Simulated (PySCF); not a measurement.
# SMILES C#C[Si@@H]1[SiH2][SiH2][Si@H]1F, C$_{2}$H$_{7}$FSi$_{4}$

Geometry (Å), atoms numbered from 1 in this order:
```xyz
14

C     3.476   -0.056   -0.024
C     2.364    0.011    0.430
Si    0.631    0.082    1.079
Si   -0.741   -1.653    0.213
Si   -1.915   -0.075   -1.094
Si   -0.666    1.661   -0.111
F    -1.617    2.439    0.968
H     4.453   -0.111   -0.414
H     0.834    0.221    2.533
H    -0.054   -2.734   -0.506
H    -1.532   -2.375    1.222
H    -1.715   -0.206   -2.545
H    -3.377   -0.033   -0.954
H    -0.140    2.828   -0.819
```

Method used: TDDFT wB97X-D/aug-cc-pVDZ circular dichroism and optical rotation, one conformer, gas phase in PySCF 2.14.0. Geometry: GFN2-xTB.

Q: Draw the ECD and absorption spectra from the lowest 8 states, each a Gaussian of half-width 0.25 eV at 1/e height.

A: 
```csv
E (eV),λ (nm),Δε (L mol⁻¹ cm⁻¹),ε (L mol⁻¹ cm⁻¹)
3.58,346,+0.06,2.56
3.68,337,+0.23,10.8
3.78,328,+0.72,33.2
3.88,319,+1.60,73.8
3.98,311,+2.58,119
4.08,304,+3.03,140
4.18,296,+2.58,119
4.28,290,+1.59,73.9
4.38,283,+0.69,33.9
4.48,277,+0.08,14.9
4.58,271,-0.54,19.8
4.68,265,-1.68,54
4.78,259,-3.41,123
4.88,254,-4.90,208
4.98,249,-4.90,260
5.08,244,-3.32,243
5.18,239,-1.37,182
5.28,235,+0.01,191
5.38,230,+1.34,533
5.48,226,+3.91,1750
5.58,222,+8.25,4470
5.68,218,+12.72,8550
5.78,214,+14.49,12500
5.88,211,+12.01,14700
5.98,207,+5.00,15800
6.08,204,-5.92,16900
```
Δε uses R in velocity form, ε uses f in length form. Only the states computed contribute, so the short-wavelength end is incomplete.

Time and hardware: the PySCF run behind this (14 atoms in its input) took 3.4 min (wall time) on one thread of Arm Neoverse N1, with a peak memory of 1.1 GiB. The host was shared with other jobs, which can slow a run.
